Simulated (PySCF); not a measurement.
**Ionisation energy of Sg⁹³⁺ by level of theory**

Sg⁹³⁺ [Ne] 3s2 3p1 (2P) → Sg⁹⁴⁺ [Ne] 3s2 (1S), as a difference of total energies. Computed with PySCF 2.14 in an even-tempered Gaussian basis (16 s from 38 bohr⁻², ratio 2.5; 13 p from 49 bohr⁻², ratio 2.5; 4 d from 180 bohr⁻², ratio 2.7; 4 f from 280 bohr⁻², ratio 2.7), with scalar relativity by spin-free X2C-1e. Correlated levels: outer shells: 1s2 frozen; virtual orbitals above 40 to 60 times the deepest correlated orbital energy dropped. The calculations carry no spin-orbit coupling.

| method | ionisation energy (eV) |
| --- | --- |
| UHF | 15217.4 |
| MP2 (outer shells) | 15218.4 |
| SCS-MP2 (outer shells) | 15218.3 |
| CCSD (outer shells) | 15218.4 |
| CCSD(T) (outer shells) | 15218.4 |

A first-order spin-orbit estimate (lowest level to lowest level, LS coupling) adds 1237.8 eV.

Breit and QED terms and the two-electron picture change are absent.

First order in ζ underestimates the shift of j = l − 1/2 levels at high Z.

For comparison: 16800 ± 400 eV (theoretical estimate listed by NIST; NIST Atomic Spectra Database, ionization energies).
